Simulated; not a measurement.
At+, configuration [Hg] 6p4.

All-electron calculation, scalar-relativistic Kohn-Sham, PBEsol, spin-polarised, spherical densities, finite nucleus; open shells are filled with parallel spins first (spin-orbit coupling, left out, can overturn this in heavy ions); Fermi nuclear charge, rms radius 5.5391 fm. Program: a radial shooting solver on a logarithmic mesh with Libxc functionals.

Energy parts (eV):
total: -621879.52
kinetic: 709880.93
electron-nucleus: -1557205.24
Hartree: 236462.02
exchange-correlation: -11017.23

Orbitals (lengths in bohr, moments of r in powers of bohr; r(max) is where P^2 peaks):
1s up: occ. 1; eigenvalue (eV) -95834.01; <1/r> 107.2; <r^2> 0.0003254; <r^4> 2.957e-07; r(max) 0.009306
1s down: occ. 1; eigenvalue (eV) -95833.97; <1/r> 107.2; <r^2> 0.0003254; <r^4> 2.957e-07; r(max) 0.009306
2s up: occ. 1; eigenvalue (eV) -17383.32; <1/r> 25.20; <r^2> 0.004913; <r^4> 0.00004201; r(max) 0.05435
2s down: occ. 1; eigenvalue (eV) -17383.30; <1/r> 25.20; <r^2> 0.004913; <r^4> 0.00004201; r(max) 0.05435
2p up: occ. 3; eigenvalue (eV) -14794.57; <1/r> 21.86; <r^2> 0.004237; <r^4> 0.00003571; r(max) 0.04556
2p down: occ. 3; eigenvalue (eV) -14794.54; <1/r> 21.86; <r^2> 0.004237; <r^4> 0.00003571; r(max) 0.04556
3s up: occ. 1; eigenvalue (eV) -4248.100; <1/r> 9.334; <r^2> 0.03153; <r^4> 0.001497; r(max) 0.1533
3s down: occ. 1; eigenvalue (eV) -4248.075; <1/r> 9.334; <r^2> 0.03153; <r^4> 0.001497; r(max) 0.1533
3p up: occ. 3; eigenvalue (eV) -3513.266; <1/r> 8.371; <r^2> 0.03295; <r^4> 0.001699; r(max) 0.1542
3p down: occ. 3; eigenvalue (eV) -3513.239; <1/r> 8.371; <r^2> 0.03295; <r^4> 0.001699; r(max) 0.1542
3d up: occ. 5; eigenvalue (eV) -2795.896; <1/r> 7.833; <r^2> 0.02732; <r^4> 0.001305; r(max) 0.1257
3d down: occ. 5; eigenvalue (eV) -2795.871; <1/r> 7.833; <r^2> 0.02732; <r^4> 0.001305; r(max) 0.1257
4s up: occ. 1; eigenvalue (eV) -1006.953; <1/r> 4.039; <r^2> 0.1490; <r^4> 0.03190; r(max) 0.3435
4s down: occ. 1; eigenvalue (eV) -1006.913; <1/r> 4.039; <r^2> 0.1490; <r^4> 0.03189; r(max) 0.3435
4p up: occ. 3; eigenvalue (eV) -766.1620; <1/r> 3.612; <r^2> 0.1714; <r^4> 0.04316; r(max) 0.3637
4p down: occ. 3; eigenvalue (eV) -766.1194; <1/r> 3.612; <r^2> 0.1714; <r^4> 0.04315; r(max) 0.3637
4d up: occ. 5; eigenvalue (eV) -497.5199; <1/r> 3.255; <r^2> 0.1905; <r^4> 0.05662; r(max) 0.3685
4d down: occ. 5; eigenvalue (eV) -497.4723; <1/r> 3.255; <r^2> 0.1904; <r^4> 0.05661; r(max) 0.3685
4f up: occ. 7; eigenvalue (eV) -203.5509; <1/r> 2.883; <r^2> 0.2072; <r^4> 0.08091; r(max) 0.3274
4f down: occ. 7; eigenvalue (eV) -203.4980; <1/r> 2.883; <r^2> 0.2071; <r^4> 0.08088; r(max) 0.3274
5s up: occ. 1; eigenvalue (eV) -195.3446; <1/r> 1.743; <r^2> 0.6959; <r^4> 0.6894; r(max) 0.7359
5s down: occ. 1; eigenvalue (eV) -195.2342; <1/r> 1.743; <r^2> 0.6958; <r^4> 0.6889; r(max) 0.7359
5p up: occ. 3; eigenvalue (eV) -125.7914; <1/r> 1.499; <r^2> 0.9014; <r^4> 1.189; r(max) 0.8194
5p down: occ. 3; eigenvalue (eV) -125.6799; <1/r> 1.500; <r^2> 0.9002; <r^4> 1.184; r(max) 0.8195
5d up: occ. 5; eigenvalue (eV) -48.6374; <1/r> 1.169; <r^2> 1.450; <r^4> 3.405; r(max) 0.9652
5d down: occ. 5; eigenvalue (eV) -48.3855; <1/r> 1.174; <r^2> 1.435; <r^4> 3.310; r(max) 0.9647
6s up: occ. 1; eigenvalue (eV) -28.4116; <1/r> 0.6692; <r^2> 4.160; <r^4> 25.64; r(max) 1.710
6s down: occ. 1; eigenvalue (eV) -27.2387; <1/r> 0.6759; <r^2> 4.112; <r^4> 25.21; r(max) 1.696
6p up: occ. 3; eigenvalue (eV) -15.0819; <1/r> 0.5143; <r^2> 6.841; <r^4> 72.18; r(max) 2.125
6p down: occ. 1; eigenvalue (eV) -13.7246; <1/r> 0.5130; <r^2> 6.981; <r^4> 76.77; r(max) 2.113
7s up: occ. 0; eigenvalue (eV) -5.5363; <1/r> 0.2545; <r^2> 27.44; <r^4> 1108; r(max) 4.431

The highest occupied level is 6p down at -13.725 eV. The spin density at the nucleus is -14.33 e/bohr^3 (1s -0.95, 2s 0.29, 3s 0.28, 4s 0.09, 5s 0.68, 6s -14.71).

The calculation behind this took 0.34 s on one thread of Intel Xeon Platinum 8375C. The host was shared with other jobs, which can slow a run.
